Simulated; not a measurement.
Several starts with the same atoms were relaxed. CH2Cl. Multiplicity 2 throughout.

Level of theory: frozen-core CCSD(T)/def2-TZVP, unrestricted.

|  | start | first stationary point | final structure | point group | ΔE (kcal/mol) |
|---|---|---|---|---|---|
| A | pyramidal, angles summing to 284° | minimum | same bonds, trigonal planar | C2v | 0.0 |
| B | T-shaped, trans Cl/H | minimum | same bonds, trigonal planar | C2v | 0.0 |
| C | T-shaped, trans H/H | minimum | same bonds, trigonal planar | C2v | 0.0 |
| D | trigonal planar | minimum | same bonds, trigonal planar | C2v | 0.0 |

ΔE is the electronic energy of the final structure above the lowest one found. Bonds are judged by distance (1.2 times the sum of covalent radii, 1.32 for bridging hydrogen, 1.5 where pieces are held stiffly; atoms across a flat four-ring of two O, N, S or halogen bridges, and doubly bridged s-block atoms, are not joined). An optimiser finds the nearest stationary point, so a lower structure may exist.
